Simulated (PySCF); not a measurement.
All values below come from PySCF with ωB97X-D3(BJ)/def2-TZVP // PBE0-D3(BJ)/def2-SVP. Isolated molecules, 0 K electronic values unless said otherwise. One relaxed conformer stands for a flexible species; it need not be the lowest. Excitations are Tamm–Dancoff values on a coarser integration grid. The basis has no diffuse functions, so Rydberg states are missing or too high.

Reference species (SMILES): `s1c(B)cc2c1c(ccc2)C#C` (neutral, multiplicity 1).

| Item | Result |
|---|---|
| S1–T1 gap (TDA) | 1.43 eV |
| S1 oscillator strength | 0.120 |
| T1 excitation (TDA) | 2.79 eV |

Changed species: `Bc1cc(C#C)c2sccc2c1`.

**Question.** Give the shifts of the S1–T1 gap (TDA), S1 oscillator strength and T1 excitation (TDA).

**Answer.** the S1–T1 gap (TDA) falls by 0.25 eV, to 1.18 eV; the S1 oscillator strength drops by 0.080, to 0.040; the T1 excitation (TDA) increases by 0.44 eV, to 3.23 eV.
